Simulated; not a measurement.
Results of a calculation; reference values are marked as such.
Np75+, 18 electrons, occupied as [Ar].

Level of theory: scalar-relativistic Kohn-Sham, LDA (Slater exchange, VWN5 correlation), spin-polarised, spherical densities, finite nucleus; Fermi nuclear charge, rms radius 5.7436 fm (a radial shooting solver on a logarithmic mesh with Libxc functionals).

Energy parts (eV):
total: -593496.93
kinetic: 729219.07
electron-nucleus: -1370516.89
Hartree: 53930.56
exchange-correlation: -6129.67

Orbitals (lengths in bohr, moments of r in powers of bohr; <r^-3> diverges for s and p1/2):
orbital  occ.  eigenvalue (eV)      <r^2>  <r^-3>
1s          2        -125493.5  0.0002543       -
2s          2        -28723.68   0.003734       -
2p          6        -24915.49   0.003332   50510
3s          2        -11275.73    0.02167       -
3p          6        -10185.41    0.02251   14300

The highest occupied level is 3p at -10185.4 eV. The density falls to 0.001 e/bohr^3 at r = 0.46 bohr. The electron density at the nucleus is 7.399e+06 e/bohr^3 (large components only). Summed over all electrons, <r^2> = 0.2064 bohr^2, which gives a Langevin (diamagnetic) susceptibility term of -0.163 x 10^-6 cm^3/mol. For comparison, the ionisation energy in NIST's Atomic Spectra Database is 9970 eV (theoretical). In exact Kohn-Sham theory the highest level is minus the ionisation energy; the functional's error, spin-orbit coupling or QED terms that a run lacks, the filling of open shells and the uncertainty of a tabulated value can all part the two.

Beside tabulated values, note that scalar-relativistic runs lack spin-orbit coupling.

Time and hardware: the calculation behind this took 0.12 s (wall time) on one thread (processor not recorded).
